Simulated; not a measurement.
A set of 12 reactions (carbene extrusion), with CCSD(T)/CBS values in kJ/mol:

```csv
reaction,ΔE
`[CH3][AlH][N]=C=O` → `O=C=[N][AlH2]` + `[CH2]` (triplet),483.9
`CCC1=C[SiH2]1` → `CC1=C[SiH2]1` + `[CH2]` (triplet),437.7
`BN[SiH2]CO` → `[CH2]` (triplet) + `BN[SiH2]O`,254.8
`[SiH3]C[O][SnH3]` → `[CH2]` (triplet) + `[SiH3][O][SnH3]`,257.8
`CC1BB1F` → `FB1BC1` + `[CH2]` (triplet),439.3
`FC(I)CI` → `ICI` + `[CH]F`,387.6
`ClC[SiH2][GeH3]` → `[CH2]` (triplet) + `Cl[SiH2][GeH3]`,310.7
`C[NH][Ga]([Cl])[Cl]` → `[CH2]` (triplet) + `[NH2][Ga]([Cl])[Cl]`,396.6
`C[O][K]` → `[CH2]` (triplet) + `[OH][K]`,378.7
`CN1CSC1` → `[CH2]` (triplet) + `C1NCS1`,423.9
`CB(F)C=O` → `O=CBF` + `[CH2]` (triplet),488.6
`CC(C)CS` → `[CH2]` (triplet) + `CC(C)S`,435.3
```

Computed with an electronic-structure code on PBE0-D4/def2-TZVP structures; ΔE is electronic, products minus reactants. CCSD(T)/CBS adds triple-zeta CCSD(T) − MP2 to the extrapolated MP2 energy (def2 sets, frozen cores). This one scheme is used for every species. Functionals use def2-TZVPP. B3LYP here is the variant with VWN-RPA as its local correlation; programs differ in this. Triplets are unrestricted, without spin–orbit coupling. Elements past krypton have def2 core potentials. For Ga, Ge, I, K, Sn outer-core shells are correlated without core-valence functions, which leaves a few kJ/mol of doubt a bond. Scalar relativity is left out up to krypton. Each species was taken in one conformer, which may not be the lowest.

(1) Give the mean, mean absolute and largest difference (level minus CCSD(T)/CBS, kJ/mol) for: r2SCAN-D4, PBE0-D4, ωB97X-V, PBE, r2SCAN, PBE0, B3LYP, HF/def2-TZVPP, MP2/def2-TZVPP, SCS-MP2/def2-TZVPP, HF/def2-QZVPP, SCS-MP2/def2-QZVPP, HF/CBS(def2), CCSD/CBS(def2). (An estimate is asked.)

The largest T1 diagnostic in the set is 0.018, for `[CH]F` (customary mark 0.02).

CCSD(T)/CBS is a level of theory with its own doubt, and the functionals carry their triple-zeta basis error, so these figures describe this set and don't rank the functionals.

Results:

(1) The program gave:
```tsv
level	mean	mean absolute	largest
r2SCAN-D4	-15.9	20.6	28.3
PBE0-D4	3.1	5.7	26.1
ωB97X-V	11.8	11.8	20.4
PBE	6.4	7.5	20.5
r2SCAN	-17.7	22.0	-26.8
PBE0	-2.4	7.3	19.1
B3LYP	-14.2	14.2	-21.2
HF/def2-TZVPP	-141.4	141.4	-161.6
MP2/def2-TZVPP	2.6	4.5	22.7
SCS-MP2/def2-TZVPP	1.6	2.9	7.7
HF/def2-QZVPP	-141.9	141.9	-163.2
SCS-MP2/def2-QZVPP	8.1	8.1	12.0
HF/CBS(def2)	-141.9	141.9	-163.4
CCSD/CBS(def2)	-11.4	11.4	-14.0
```

Wall times of runs on species here (3 to 15 atoms): PBE0-D4/def2-TZVPP single point (26 runs), 0.5 to 17 s each on 2 to 4 threads, plus one NVIDIA H100 GPU for one of the runs; wB97X-V/def2-TZVPP single point (26 runs), 0.96 to 11 s each on 2 to 4 threads, plus one NVIDIA H100 GPU for one of the runs; PBE0-D4/def2-TZVP relaxation (26 runs), 2.4 to 74 s each on 2 to 4 threads, plus one NVIDIA H100 GPU for one of the runs; PBE0-D4/def2-TZVP vibrational analysis (20 runs), 1.9 s to 3.3 min each on 2 to 4 threads. They ran on various AMD EPYC, Arm Neoverse and Intel Xeon processors (where recorded). Some hosts and some GPUs were shared, and the program was a development build.
